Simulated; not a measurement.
**Which isomer of CH4F2SiSn gives these data?**

These gas-phase data were calculated for one isomer of CH4F2SiSn at PBE0-D3(BJ)/def2-SVP (harmonic, unscaled wavenumbers; equilibrium rotational constants with average atomic masses):

| Quantity | Value |
| --- | --- |
| rotational constants | 3.437, 1.101, 1.067 GHz |
| all wavenumbers above 1500 cm⁻¹ | 3187, 3146, 3045, 2210 |

Candidates:

(1) `C[Si](F)(F)[SnH]`, a singlet
(2) `[CH3][Sn][SiH](F)F`, a singlet

Assign the data to one candidate and say why.

Candidate (2). The band at 2210 cm⁻¹ lies where the Si–H stretch is expected; (1) has no mode between 2000 and 2380 cm⁻¹.

The same quantities for all candidates:

```
     rotational constants (GHz)  wavenumbers above 1500 cm⁻¹  E above the lowest, PBE0-D3(BJ)/def2-SVP (kcal/mol)
(1)       3.639, 0.9416, 0.9309       3168, 3167, 3056, 1746                                                  0.0
(2)         3.437, 1.101, 1.067       3187, 3146, 3045, 2210                                                  7.6
```

Harmonic stretches to hydrogen usually lie a few per cent above observed fundamentals. Each candidate is one conformer. Atoms past krypton carry core potentials. Programs: an electronic-structure code.

Cost: 4 timed runs behind this (inputs of 9 atoms) took 16 to 77 s of wall time each, on 2 threads of Intel Xeon 6975P-C (Granite Rapids). Launch command: `dft run input.yaml --threads 2 --pin off --max-ram 4350MiB --events-out events.jsonl --progress --plain --runs-dir runs`. The hosts were shared, so the times are rough. The program was a development build.
